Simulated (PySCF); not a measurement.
Electron correlation in Cl²⁺ (chlorine, charge +2)

[Ne] 3s1 3p3 3d1, high-spin 6D determinant (an excited configuration). Calculation: PySCF 2.14, in aug-cc-pV(T+d)Z with one added diffuse shell each of s, p, d, f type (7s6p5d3f, 71 functions); the non-relativistic Hamiltonian (point nucleus). Frozen: [Ne]; 5 electrons correlated.

```
  level  correlation energy (mhartree)
   CCSD                         -39.84
    (T)                          -0.37
CCSD(T)                         -40.21
```

Diagnostics: T1 = 0.0028, D1 = 0.0065, largest double amplitude 0.039.

Problem. Is a single reference adequate?

Solution. Yes: T1 lies below 0.03 and no double amplitude reaches 0.07.
